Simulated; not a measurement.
Input (CCSD(T)/cc-pwCVTZ):
A basis named .json is the Basis Set Exchange file of that set.

Input:
```yaml
crystal:
  periodic: [false, false, false]
  atoms:
    - {symbol: O, position_ang: [1.45095573, -0.26773759, 0.00950262]}
    - {symbol: Si, position_ang: [0.00068057, 0.30200535, 0.00469886]}
    - {symbol: O, position_ang: [-1.45214674, -0.26077178, -0.01772562]}
basis:
  gaussian:
    orbitals: cc-pwCVTZ.json
total_charge: -1
magnetization: {spin_polarized: true, initial_magnetization: 1}
correlation: {method: ccsd_t, electrons: outside_noble_gas}
```

Output:

```
Functional definition: HF
integrals: 0.52 GiB planned
871 factors; integrals over basis functions are off by at most 7.5e-4 eV
mean field: 0.42 GiB planned
mean field evaluation 1: about -11937.9932 eV, gradient 1.8e1 eV
mean field evaluation 2: about -11937.9987 eV, gradient 1.9e1 eV
mean field evaluation 4: about -11939.7322 eV, gradient 2.6e0 eV
mean field evaluation 8: about -11939.8251 eV, gradient 2.7e-1 eV
mean field evaluation 16: about -11939.0627 eV, gradient 1.4e1 eV
mean field evaluation 32: about -11937.3248 eV, gradient 4.5e-2 eV
mean field evaluation 64: about -11937.0535 eV, gradient 1.6e-1 eV
mean field -11939.82817410 eV, -438.7805922921 hartree, gradient 2.4e-6 eV, S^2 0.763245; 2 other end points of the search recorded, 0 dependent functions left out
determinant -11939.82817410 eV, -438.7805922921 hartree, with singles and doubles -11955.96235581 eV, -439.3735125336 hartree
determinant -11937.32485503 eV, -438.6885970129 hartree, with singles and doubles -11952.90329211 eV, -439.2610940163 hartree
determinant -11937.05516552 eV, -438.6786861061 hartree, with singles and doubles -11953.02546587 eV, -439.2655838189 hartree
7 core orbitals not correlated
reference -11939.82817410 eV, -438.7805922921 hartree; 9, 8 occupied and 129, 130 virtual orbitals, 871 factors
second order -16.30930107 eV of doubles, -0.00000000 eV of singles
coupled cluster: 1.34 GiB planned
cycle   1  -16.02177612 eV  change    -1.7e0 eV  update   2.9e-2
cycle   2  -16.08871306 eV  change   -6.7e-2 eV  update   7.3e-3
cycle   3  -16.08266947 eV  change    6.0e-3 eV  update   4.2e-3
cycle   4  -16.08471303 eV  change   -2.0e-3 eV  update   1.9e-3
cycle   5  -16.08541189 eV  change   -7.0e-4 eV  update   1.1e-3
cycle   6  -16.08612067 eV  change   -7.1e-4 eV  update   4.6e-4
cycle   7  -16.08619913 eV  change   -7.8e-5 eV  update   2.0e-4
cycle   8  -16.08635656 eV  change   -1.6e-4 eV  update   8.4e-5
cycle   9  -16.08627035 eV  change    8.6e-5 eV  update   4.3e-5
cycle  10  -16.08626064 eV  change    9.7e-6 eV  update   1.7e-5
perturbative correction -0.79587597 eV, -0.0292479023 hartree
Total energy: -11956.71031072 eV, -439.4009993695 hartree
```
